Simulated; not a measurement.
Species: the mendelevium ion Md69+. Configuration: [Ar] 3d10 4s2 4p2 (the NIST ground configuration).

Calculated with a radial shooting solver on a logarithmic mesh with Libxc functionals: Dirac Kohn-Sham, PBE, spin-unpolarised, spherical densities, point nucleus; open shells are shared between the two j in proportion to 2j + 1.

Energy parts (eV):
| part | energy |
|---|---|
| total | -856565.06 |
| kinetic | 1151939.31 |
| electron-nucleus | -2126488.41 |
| Hartree | 128542.22 |
| exchange-correlation | -10558.18 |

Orbitals (lengths in bohr, moments of r in powers of bohr; r(max) is where P^2 peaks):
orbital      occ.  eigenvalue (eV)       <r^4>    r(max)  small-component weight
1s1/2           2        -150868.2   1.160e-07  0.006739                1.60e-01
2s1/2           2        -32881.59  0.00001483   0.04168                3.86e-02
2p1/2           2        -31949.96   8.224e-06   0.02886                3.86e-02
2p3/2           4        -25753.45  0.00001852   0.03903                3.13e-02
3s1/2           2        -11679.18   0.0004924    0.1175                1.38e-02
3p1/2           2        -11275.66   0.0004074    0.1081                1.38e-02
3p3/2           4        -9752.095   0.0007098    0.1273                1.17e-02
3d3/2           4        -9173.790   0.0004267   0.09685                1.15e-02
3d5/2           6        -8878.420   0.0004958    0.1018                1.10e-02
4s1/2           2        -5745.471    0.006746    0.2472                6.41e-03
4p1/2    0.666667        -5566.906    0.006382    0.2411                6.32e-03
4p3/2     1.33333        -5028.743    0.009557    0.2705                5.64e-03
4d3/2           0        -4778.358    0.008123    0.2524                5.45e-03
4d5/2           0        -4671.353    0.008970    0.2599                5.30e-03
5s1/2           0        -3410.050     0.05013    0.4329                3.69e-03

The highest occupied level is 4p3/2 at -5028.7 eV. Summed over all electrons, <r^2> = 0.6361 bohr^2, which gives a Langevin (diamagnetic) susceptibility term of -0.504 x 10^-6 cm^3/mol. The density falls to 0.001 e/bohr^3 at r = 0.67 bohr. For comparison, the ionisation energy in NIST's Atomic Spectra Database is 5580 eV (theoretical). In exact Kohn-Sham theory the highest level is minus the ionisation energy, but local and semilocal functionals leave it too shallow, through self-interaction and a potential that decays too fast; potentials with the right tail come closer.

Beside tabulated values, note that spin-unpolarised runs miss the spin-polarisation part of the exchange energy of open shells.

Run time: the run behind this took 0.1 s of wall time on one thread (processor not recorded).
